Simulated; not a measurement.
Reactions of `OC[CH2][GaH2]`.

Gas-phase electronic energies from the program, PBE0-D4/def2-TZVP geometries. CCSD(T)/CBS is the MP2 limit (def2-TZVPP, def2-QZVPP) plus CCSD(T) − MP2 in def2-TZVPP, frozen cores. This one scheme is used for every species. Functionals use def2-TZVPP. B3LYP here is the variant with VWN-RPA as its local correlation; programs differ in this. Elements past krypton have def2 core potentials. For Ga, Se, Te outer-core shells are correlated without core-valence functions, which leaves a few kJ/mol of doubt a bond. Scalar relativity is left out up to krypton. Each species was taken in one conformer, which may not be the lowest. Close contacts that the SMILES don't draw, and that count in the energies: Ga···O 2.21 Å in `OC[CH2][GaH2]`.

```tsv
reaction	HF/CBS(def2) (kJ/mol)	ωB97M-V (kJ/mol)	B3LYP-D4 (kJ/mol)
`OC[CH2][GaH2]` + `CB[TeH]` → `C[B]([GaH2])[TeH]` + `CCO`	21	27	16
`OC[CH2][GaH2]` + CH₃NH₂ → `C[NH][GaH2]` + `CCO`	-56	-41	-51
`OC[CH2][GaH2]` + H₂O → `OCO` + `[CH3][GaH2]`	9	32	25
`OC[CH2][GaH2]` + PH₃ → `[PH2][GaH2]` + `CCO`	-51	-34	-43
`OC[CH2][GaH2]` + `[SiH3][SiH3]` → `[SiH3][SiH2][CH2][GaH2]` + CH₃OH	-20	-13	-20
`OC[CH2][GaH2]` + SiH₄ → `[SiH3]C[CH2][GaH2]` + H₂O	-21	-43	-43
`OC[CH2][GaH2]` + H₂Se → `[GaH2][SeH]` + `CCO`	-129	-103	-112
`OC[CH2][GaH2]` + H₂O → `O[CH2][GaH2]` + CH₃OH	87	111	101
`OC[CH2][GaH2]` + H₂O → `OCCO` + `[GaH3]`	64	90	85
`OC[CH2][GaH2]` + `N=C(N)N` → `N=[C](N)[GaH2]` + `NCCO`	79	85	76
```

Q: Give the CCSD(T)/CBS values in the same order. (Best estimate.)

A: The calculation gave: 21, -45, 40, -35, -17, -52, -104, 119, 104, 80 kJ/mol.

Largest T1 diagnostic: 0.015, for `C[NH][GaH2]`.

Wall times of runs on species here (3 to 13 atoms): PBE0-D4/def2-TZVPP single point (24 runs), 0.2 to 7.5 s each; wB97M-V/def2-TZVPP single point (24 runs), 0.55 to 23 s each; PBE0-D4/def2-TZVP relaxation (24 runs), 0.8 s to 2.7 min each; PBE0-D4/def2-TZVP vibrational analysis (21 runs), 0.8 s to 4.9 min each. They ran on 2 to 4 threads of various AMD EPYC, Arm Neoverse and Intel Xeon processors (where recorded). Some hosts were shared, and the program was a development build.
